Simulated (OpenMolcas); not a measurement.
## Nb4+: moving the ligands

Nb4+ with 6 ligands (cyanide (C-bound)) in octahedral coordination (Oh) at 2.06 Å. A charge of +0.333 e stands 2.4 Å behind each ligand. Ligand basis ANO-RCC-VDZP.

- Program: OpenMolcas 26.06
- Method: SS-CASPT2, IPEA 0.25 Eh, imaginary shift 0.1 Eh (closed shells correlated: 4s 4p and the ligand valence shells)
- Basis: ANO-RCC-VTZP [7s6p4d2f1g]
- Scalar Hamiltonian: DKH2, point nucleus
- Active space: 1 electron in 5 orbitals (4d)
- State averaging: 2S+1 = 2 even, 5 roots
- Spin-orbit coupling: state interaction with AMFI integrals over the reference wave functions

Runs around this geometry, states (labels of O, the rotations of Oh). Energies in cm-1 above the lowest state or level, χT in cm3 K/mol; under a threefold ground state the first gap can be a small split of the lowest multiplet, not the spin-orbit step.

```json
{"R (Å)": "1.97", "Ground state": "2T2", "First state of that spin": "2E 63840", "First gap with spin-orbit (degeneracies)": "580 (4, 2)", "χT at 300 K": "0.239"}
{"R (Å)": "2.06", "Ground state": "2T2", "First state of that spin": "2E 58090", "First gap with spin-orbit (degeneracies)": "670 (4, 2)", "χT at 300 K": "0.216"}
{"R (Å)": "2.2", "Ground state": "2T2", "First state of that spin": "2E 45500", "First gap with spin-orbit (degeneracies)": "760 (4, 2)", "χT at 300 K": "0.195"}
```

Taking the first state of the same spin as R^-n, n = -ln(45500 / 63840) / ln(2.2 / 1.97) = 3.1 between the shortest and longest distance.

Roots that are degenerate in the reference are averaged as groups; the widest CASPT2 spread within a group is 280 cm-1 (the 3-fold group of multiplicity 2 near 0 cm-1 above the lowest state of its run, R = 1.97). Shifts and gaps below about the spread of the groups concerned are not significant. Over all roots computed the reference weight is 0.53 to 0.54 in R = 1.97, 0.54 in R = 2.06, 0.55 in R = 2.2; a low but even weight reflects the number of correlated electrons. An orbital triplet at a regular site is open to Jahn-Teller coupling, which can distort the site and quench the lowest spin-orbit gaps and is left out. Ligand-to-metal charge-transfer states are missing. With one d shell and no ligand orbital active, 10Dq can be off by a tenth or more. No π* orbital is active, which lowers the field, and the bond length is a model value, so 10Dq can be off either way by tens of per cent, and charge-transfer states below the high d-d states are missing. The least metal-like active orbital is 66 % on the metal (Löwdin) and no ligand orbital is active, so the numbers are rough (holds for R = 1.97). The least metal-like active orbital is 72 % on the metal (Löwdin) and no ligand orbital is active, so the numbers are rough (holds for R = 2.06). The least metal-like active orbital is 74 % on the metal (Löwdin) and no ligand orbital is active, so the numbers are rough (holds for R = 2.2). No measured value stands beside these numbers; the geometry is a model, was not optimised and need not be the one that this ion takes.

Run times: 3 timed runs behind this (inputs of 13 atoms) took 62 to 71 s of wall time each, on one thread of various AMD EPYC and Arm Neoverse processors. Launch command: `OMP_NUM_THREADS=1 MOLCAS_MEM=2457 MOLCAS_PROJECT=a pymolcas a.inp > a.log`. The hosts were shared, so the times are rough.
